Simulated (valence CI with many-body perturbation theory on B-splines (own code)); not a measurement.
## E1 transitions of Cm⁸²⁺

Computed by configuration interaction combined with many-body perturbation theory (CI+MBPT): four valence electrons over a frozen Dirac-Fock core [Ne], a basis of 11 s, 11 p, 10 d, 8 f, 5 g, 2 h functions for each j, with the one-electron correlation potential Σ1 (screened to all orders), the two-electron term Σ2, the three-electron term Σ3, Breit, model QED; selected single and double excitations, second order for the rest, scaled by the run's own slope (own B-spline code, finite nucleus).

The last digits are not significant, and no measured levels were compared; by estimate large intervals hold to a few tenths of a per cent, small ones and those within an open d or f shell to about a per cent. Among the levels kept, up to 600 cm⁻¹ of a level comes from second order outside the variational space, and about a tenth of that is noise between levels of different J, which matters for small intervals.

Lines 51 to 100 of 542 in falling wavelength, among levels below 4970.0 eV, chosen from the strongest by gf and those to the six lowest levels. Wavelengths and rates use the calculated energies. Electric multipoles are in the length gauge, E1 and E2 with the static RPA response of the core. Weak lines are less certain than strong ones. Lines between different terms over intervals too small for the method are left out, as are lines whose strength nearly cancels. Where a level lies close to another of its J and parity, the split of strength between their lines is uncertain. The highest levels of a list are the least certain.

Levels are named by their leading jj configuration (3d3/2^4 stands for four electrons in 3d with j = 3/2), which in mixed levels can hold well under half, so a name can repeat and another be missing. Letters in brackets count levels of one name in rising energy.

| λ vac (nm) | Upper | Lower | A (s⁻¹) | log gf | Branch % |
| --- | --- | --- | --- | --- | --- |
| 4.160 | (3p1/2^2 3d3/2 3d5/2) J=4 | (3s 3p1/2 3d3/2 3d5/2) J=4 [b] | 6.04e+10 | -0.85 | 4.6 |
| 4.149 | (3p1/2 3p3/2^2 3d3/2) J=2 [b] | (3s 3p3/2^2 3d3/2) J=3 [a] | 7.93e+10 | -0.99 | 0.2 |
| 4.144 | (3s 3p1/2 3p3/2 3d3/2) J=2 [d] | (3s^2 3p3/2 3d3/2) J=3 | 5.88e+10 | -1.12 | 0.1 |
| 4.135 | (3p1/2^2 3d3/2 3d5/2) J=3 | (3p1/2^2 3p3/2 3d5/2) J=2 | 4.83e+10 | -1.06 | 4.0 |
| 4.129 | (3p1/2^2 3p3/2 3d5/2) J=2 | (3s 3p1/2 3p3/2 3d5/2) J=3 [b] | 1.05e+11 | -0.87 | 1.4 |
| 4.128 | (3p1/2 3p3/2^2 3d3/2) J=3 [b] | (3s 3p3/2^2 3d3/2) J=4 | 1.07e+11 | -0.72 | 0.3 |
| 4.124 | (3p1/2^2 3d3/2^2) J=2 | (3s 3p1/2 3d3/2^2) J=2 [b] | 9.02e+10 | -0.94 | 24.6 |
| 4.116 | (3p1/2^2 3d3/2^2) J=2 | (3s 3p1/2 3d3/2^2) J=3 | 1.36e+11 | -0.76 | 37.0 |
| 4.115 | (3p1/2^2 3d5/2^2) J=4 | (3s 3p1/2 3d5/2^2) J=5 | 1.35e+11 | -0.51 | 6.4 |
| 4.110 | (3p1/2^2 3d3/2 3d5/2) J=2 | (3p1/2^2 3p3/2 3d5/2) J=3 | 1.01e+11 | -0.89 | 7.8 |
| 4.100 | (3p1/2^2 3p3/2 3d5/2) J=4 | (3s 3p1/2 3p3/2 3d5/2) J=5 | 8.32e+10 | -0.72 | 1.5 |
| 4.097 | (3p1/2^2 3d3/2 3d5/2) J=4 | (3s 3p1/2 3d3/2 3d5/2) J=5 | 1.36e+11 | -0.51 | 10.3 |
| 4.094 | (3p1/2^2 3p3/2^2) J=2 | (3s 3p1/2 3p3/2^2) J=3 | 1.34e+11 | -0.77 | 1.4 |
| 4.088 | (3s 3p1/2 3d3/2^2) J=3 | (3s 3p1/2 3p3/2 3d3/2) J=4 | 1.12e+11 | -0.71 | 4.7 |
| 4.048 | (3s^2 3p1/2 3d3/2) J=2 | (3s^2 3p1/2 3p3/2) J=1 | 1.16e+08 | -3.85 | 0.5 |
| 4.031 | (3p1/2^2 3d3/2 3d5/2) J=3 | (3s 3p1/2 3d3/2 3d5/2) J=4 [a] | 1.31e+11 | -0.65 | 10.8 |
| 4.023 | (3p1/2^2 3p3/2 3d5/2) J=3 | (3s 3p1/2 3p3/2 3d5/2) J=4 [b] | 6.39e+10 | -0.96 | 1.2 |
| 3.989 | (3p1/2^2 3p3/2 3d3/2) J=1 | (3p1/2^2 3p3/2^2) J=2 | 1.39e+11 | -1.00 | 1.8 |
| 3.960 | (3s 3p1/2^2 3d3/2) J=1 | (3s 3p1/2^2 3p3/2) J=2 | 1.32e+10 | -2.03 | 11.3 |
| 3.914 | (3s 3p1/2 3d3/2 3d5/2) J=4 [b] | (3s 3p1/2 3p3/2 3d5/2) J=4 [b] | 3.99e+10 | -1.08 | 1.3 |
| 3.906 | (3s 3p1/2 3d3/2 3d5/2) J=4 [a] | (3s 3p1/2 3p3/2 3d5/2) J=5 | 5.06e+10 | -0.98 | 2.6 |
| 3.826 | (3s 3p1/2^2 3d3/2) J=2 | (3s 3p1/2^2 3p3/2) J=2 | 1.62e+10 | -1.75 | 14.0 |
| 3.711 | (3p1/2^2 3p3/2 3d5/2) J=4 | (3s 3p1/2 3p3/2 3d5/2) J=4 [a] | 6.07e+10 | -0.95 | 1.1 |
| 3.387 | (3s^2 3p1/2 3d3/2) J=1 | (3s^2 3p1/2 3p3/2) J=2 | 2.07e+10 | -1.97 | 0.0 |
| 3.281 | (3s^2 3p1/2 3d3/2) J=1 | (3s^2 3p1/2 3p3/2) J=1 | 2.30e+09 | -2.95 | 0.0 |
| 2.364 | (3s 3p1/2 3d5/2^2) J=4 [b] | (3s^2 3d3/2 3d5/2) J=3 | 2.07e+11 | -0.81 | 8.8 |
| 2.316 | (3s 3p1/2 3d3/2 3d5/2) J=3 [d] | (3s^2 3d3/2^2) J=2 | 2.62e+11 | -0.83 | 0.7 |
| 2.282 | (3p1/2^2 3d5/2^2) J=4 | (3s 3p1/2 3d3/2 3d5/2) J=3 [c] | 1.41e+11 | -1.00 | 6.7 |
| 2.205 | (3s 3p1/2 3d5/2^2) J=3 [b] | (3s 3p1/2 3p3/2 3d5/2) J=2 [d] | 7.22e+11 | -0.43 | 20.3 |
| 2.203 | (3s 3p1/2^2 3d5/2) J=3 | (3s^2 3p1/2 3d3/2) J=2 | 1.31e+10 | -2.18 | 1.2 |
| 2.191 | (3s 3p1/2 3d3/2 3d5/2) J=3 [b] | (3s 3p1/2 3p3/2 3d3/2) J=3 [c] | 2.05e+11 | -0.99 | 7.3 |
| 2.178 | (3s 3p1/2 3d5/2^2) J=2 [b] | (3s 3p1/2 3p3/2 3d5/2) J=2 [d] | 2.20e+11 | -1.11 | 7.0 |
| 2.169 | (3s 3p1/2 3d3/2 3d5/2) J=4 [b] | (3s 3p1/2 3p3/2 3d3/2) J=3 [c] | 4.89e+11 | -0.51 | 16.4 |
| 2.168 | (3s 3p1/2 3d5/2^2) J=3 [a] | (3s 3p1/2 3p3/2 3d5/2) J=2 [c] | 2.50e+11 | -0.91 | 10.7 |
| 2.164 | (3s 3p1/2 3d5/2^2) J=4 [a] | (3s 3p1/2 3p3/2 3d5/2) J=3 [b] | 1.84e+11 | -0.93 | 7.4 |
| 2.163 | (3s 3p1/2 3d5/2^2) J=5 | (3s 3p1/2 3p3/2 3d5/2) J=4 [c] | 5.42e+11 | -0.38 | 27.6 |
| 2.160 | (3s 3p1/2 3d5/2^2) J=4 [b] | (3s 3p1/2 3p3/2 3d5/2) J=3 [d] | 8.87e+11 | -0.25 | 37.8 |
| 2.159 | (3s 3p1/2 3d3/2 3d5/2) J=2 [b] | (3s 3p1/2 3p3/2 3d3/2) J=1 [c] | 2.26e+11 | -1.10 | 9.4 |
| 2.147 | (3s 3p1/2 3d5/2^2) J=3 [b] | (3s 3p1/2 3p3/2 3d5/2) J=3 [d] | 3.65e+11 | -0.75 | 10.2 |
| 2.147 | (3s 3p1/2 3p3/2 3d5/2) J=2 [b] | (3s 3p1/2 3p3/2^2) J=2 [b] | 3.15e+11 | -0.96 | 5.3 |
| 2.143 | (3s 3p1/2 3d5/2^2) J=3 [b] | (3s 3p1/2 3p3/2 3d5/2) J=2 [c] | 5.75e+11 | -0.56 | 16.2 |
| 2.143 | (3s^2 3d5/2^2) J=2 | (3s^2 3p3/2 3d5/2) J=1 | 6.34e+11 | -0.66 | 23.8 |
| 2.140 | (3s 3p3/2^2 3d5/2) J=1 [a] | (3s 3p3/2^3) J=2 | 6.84e+11 | -0.85 | 3.9 |
| 2.138 | (3s^2 3d5/2^2) J=4 | (3s^2 3p3/2 3d5/2) J=3 | 1.69e+12 | 0.02 | 70.7 |
| 2.135 | (3p1/2^2 3d5/2^2) J=2 | (3p1/2^2 3p3/2 3d5/2) J=1 | 3.83e+11 | -0.88 | 16.2 |
| 2.135 | (3s 3p3/2^2 3d5/2) J=3 [a] | (3s 3p3/2^3) J=2 | 3.57e+11 | -0.77 | 2.5 |
| 2.130 | (3s 3p1/2 3d3/2 3d5/2) J=4 [b] | (3s 3p1/2 3p3/2 3d3/2) J=3 [b] | 2.93e+11 | -0.75 | 9.8 |
| 2.128 | (3s 3p1/2 3d5/2^2) J=1 [a] | (3s 3p1/2 3p3/2 3d5/2) J=0 | 3.64e+11 | -1.13 | 11.0 |
| 2.128 | (3s 3p1/2 3d3/2 3d5/2) J=1 [b] | (3s 3p1/2 3p3/2 3d3/2) J=1 [c] | 6.44e+11 | -0.88 | 23.9 |
| 2.125 | (3p1/2^2 3d5/2^2) J=4 | (3p1/2^2 3p3/2 3d5/2) J=3 | 8.71e+11 | -0.28 | 41.6 |

Cost: the calculation behind this needed 87 s on one thread of Intel Xeon Platinum 8559C (Emerald Rapids). The host was shared, so the time is rough.
